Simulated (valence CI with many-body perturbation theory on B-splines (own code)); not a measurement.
# A CI+MBPT run for Lv42+

Computed by configuration interaction combined with many-body perturbation theory (CI+MBPT): six valence electrons over a frozen Dirac-Fock core [Xe] 4f14, radial functions for each j: 7 s, 7 p, 8 d, 6 f, 4 g, 1 h, with the one-electron correlation potential Σ1 (screened to all orders), the two-electron term Σ2, the three-electron term Σ3, Breit, model QED; selected single and double excitations, second order for the rest, scaled by the run's own slope (own B-spline code, finite nucleus).

Command, and the settings that its task file holds:

```sh
python run_cv.py task.json out
```

```
atom Lv  Z=116  mass_number=293  rms_radius_fm=6.1226
core [Xe] 4f14
valence 5d6
avg = 1
basis = M
breit = 1
cap = 60000
capref = 1200
cscale = 1
de = 0.0
dress = 0
eps = 2e-08
extrap = 1
h = 0.27
hh = 1
l2 = 3
lcore = 6
maxit = 60
n2 = 5
natural = 1
nlev = 35
nno = [4, 4, 5, 4, 3, 1]
nroot = 26
nsp = [3, 3, 3, 2, 1, 0]
pt2 = 1
qed = 1
rpa = 1
s1 = 1
s2 = 1
s3 = 1
screen = 1
tol = 2e-05
whole = 1
```

It took 38 min on 1 thread of Intel(R) Xeon(R) Processor @ 2.30GHz, with other jobs on the host.

Log. The first blocks belong to the next ion, which gives the ionisation energy. Fields: 2J, parity (1 odd), roots, reference size, generating configurations, candidates as configurations/state functions, variational space P, stored matrix elements, Davidson steps; e2 is the range of second-order energies in hartree. The first line gives the box (bohr), its intervals, the orbitals and the steps of their self-consistent field. Window is the range of levels sought, series limit the energy at which the first omitted orbital would enter, core excitation an estimate of the first excitation out of the core, left out the lowest levels not solved, and shifts from estimates the range by which levels moved from their first estimate, all in cm⁻¹.

```
rmax 4.4 intervals 58 orbitals 59 references ['5d6', '5d5 5f', '5d5 6s', '5d5 6p', '5d4 5f2'] scf 5 t 1.5
2J=5 par=0 roots 2 ref 10 generators 4 cand 3466/45082 P 650/5997 nnz 9.1e+06 it 5
2J=5 par=0 roots 2 ref 10 generators 12 cand 14843/476079 P 1877/24449 nnz 1.1e+08 it 6
   second order: generators 20 cand 21314/794340 e2 -0.00019 -0.00011
reference levels 524, estimated 34, window 1142372 1/cm; series limit 6748636, core excitation 1427965
2J=8 par=0 roots 7 ref 19 generators 13 cand 17649/1566952 P 647/11981 nnz 3e+07 it 7
2J=8 par=0 roots 7 ref 19 generators 17 cand 22581/2022240 P 1550/32830 nnz 1.8e+08 it 8
   second order: generators 35 cand 36361/3621064 e2 -0.00219 -0.00156
2J=4 par=0 roots 8 ref 25 generators 13 cand 17737/1208011 P 736/11979 nnz 2.8e+07 it 9
2J=4 par=0 roots 8 ref 25 generators 19 cand 21812/1532328 P 1870/34010 nnz 2e+08 it 8
   second order: generators 35 cand 36133/2696451 e2 -0.00148 -0.00087
2J=0 par=0 roots 5 ref 9 generators 13 cand 16739/276412 P 2460/11994 nnz 2.1e+07 it 5
2J=0 par=0 roots 5 ref 9 generators 20 cand 21682/362767 P 3792/23573 nnz 5e+07 it 5
   second order: generators 39 cand 35283/653885 e2 -0.00024 -0.00010
2J=6 par=0 roots 6 ref 23 generators 10 cand 15568/1429674 P 544/11963 nnz 3.1e+07 it 7
2J=6 par=0 roots 6 ref 23 generators 16 cand 21470/1874690 P 1304/32064 nnz 1.9e+08 it 8
   second order: generators 28 cand 34690/3280990 e2 -0.00172 -0.00135
2J=2 par=0 roots 4 ref 15 generators 10 cand 15465/769864 P 861/11999 nnz 2.8e+07 it 6
2J=2 par=0 roots 4 ref 15 generators 15 cand 21046/998626 P 2289/34437 nnz 1.9e+08 it 7
   second order: generators 29 cand 34257/1719155 e2 -0.00048 -0.00033
2J=10 par=0 roots 2 ref 10 generators 6 cand 14760/1465449 P 563/11994 nnz 3.3e+07 it 5
2J=10 par=0 roots 2 ref 10 generators 9 cand 15939/1492056 P 1258/30958 nnz 2e+08 it 5
   second order: generators 20 cand 32528/3466463 e2 -0.00117 -0.00111
2J=12 par=0 roots 2 ref 6 generators 6 cand 14638/1302914 P 683/11998 nnz 3.3e+07 it 5
2J=12 par=0 roots 2 ref 6 generators 10 cand 18073/1551958 P 1595/31002 nnz 2e+08 it 5
   second order: generators 19 cand 31264/3166192 e2 -0.00073 -0.00070
left out: unestimated 1756681, estimated none, shifts from estimates -729 to 12
operators 6.4
```

The Davidson iterations converged.

The last digits are not significant, and no measured levels were compared; by estimate large intervals hold to a few tenths of a per cent, small ones and those within an open d or f shell to about a per cent. Among the levels kept, up to 540 cm⁻¹ of a level comes from second order outside the variational space, and about a tenth of that is noise between levels of different J, which matters for small intervals. The list stops below the first excitations out of the core. Only levels of the ground parity were solved; by the run's estimate the other parity begins above the list, which can be wrong where configurations are misplaced. The start configuration was taken from a lighter ion of the sequence.

| Property | Result |
| --- | --- |
| Valence energy | -387.3472 hartree |
| Ionisation energy | 1605.8 eV |
| Reference configurations for the orbitals | 5d6, 5d5 5f, 5d5 6s, 5d5 6p, 5d4 5f2 |
| Radial orbitals | 59 |
| Box radius | 4.383 bohr |
| Largest variational space | 34437 |
| Lowest levels | (5d3/2^4 5d5/2^2) J=4 0, (5d3/2^4 5d5/2^2) J=2 20452, (5d3/2^4 5d5/2^2) J=0 74115, (5d3/2^3 5d5/2^3) J=3 [a] 369220, (5d3/2^3 5d5/2^3) J=4 [a] 371670, (5d3/2^3 5d5/2^3) J=1 [a] 382320, (5d3/2^3 5d5/2^3) J=5 395680, (5d3/2^3 5d5/2^3) J=6 398530, (5d3/2^3 5d5/2^3) J=2 [a] 412860, (5d3/2^3 5d5/2^3) J=3 [b] 417750, (5d3/2^3 5d5/2^3) J=0 436150, (5d3/2^3 5d5/2^3) J=1 [b] 452360, (5d3/2^3 5d5/2^3) J=4 [b] 457340, (5d3/2^3 5d5/2^3) J=2 [b] 458430 cm⁻¹ |

Levels are named by their leading jj configuration (3d3/2^4 stands for four electrons in 3d with j = 3/2), which in mixed levels can hold well under half, so a name can repeat and another be missing. Letters in brackets count levels of one name in rising energy.
